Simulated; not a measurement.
Reactions of CH₇FSi₃ (`F[SiH2][SiH]1C[SiH2]1`).

Program: an electronic-structure code. Geometries: PBE0-D4/def2-TZVP. ΔE: electronic, gas phase. CCSD(T)/CBS is the MP2 limit (def2-TZVPP, def2-QZVPP) plus CCSD(T) − MP2 in def2-TZVPP, frozen cores. This one scheme is used for every species. For Ge outer-core shells are correlated without core-valence functions, which leaves a few kJ/mol of doubt a bond. Scalar relativity is left out up to krypton. One conformer a species, not always the lowest.

Question: Order these by ΔE at CCSD(T)/CBS, lowest first. (An estimate is asked.)
A. `F[SiH2][SiH]1C[SiH2]1` + PH₃ → `F[SiH2]P` + `C1[SiH2][SiH2]1`
B. `F[SiH2][SiH]1C[SiH2]1` + `[BH2][GeH2][OH]` → `[BH2][GeH2][O][SiH2]F` + `C1[SiH2][SiH2]1`
C. `F[SiH2][SiH]1C[SiH2]1` + `CO[SiH2]S` → `CO[SiH2]S[SiH2]F` + `C1[SiH2][SiH2]1`
D. `F[SiH2][SiH]1C[SiH2]1` + `BN` → `BN[SiH2]F` + `C1[SiH2][SiH2]1`

Answer: B (-121.6 kJ/mol), C (-65.9 kJ/mol), D (-52.0 kJ/mol), A (-10.5 kJ/mol).

Largest T1 diagnostic: 0.013, for `F[SiH2][SiH]1C[SiH2]1`.

Wall times of runs on species here: PBE0-D4/def2-TZVP vibrational analysis (7 runs), 8.5 to 92 s each. They ran on 2 threads of various AMD EPYC and Arm Neoverse processors (where recorded), plus one NVIDIA H100 GPU for one of the runs. Some shared hosts and GPUs; development build.
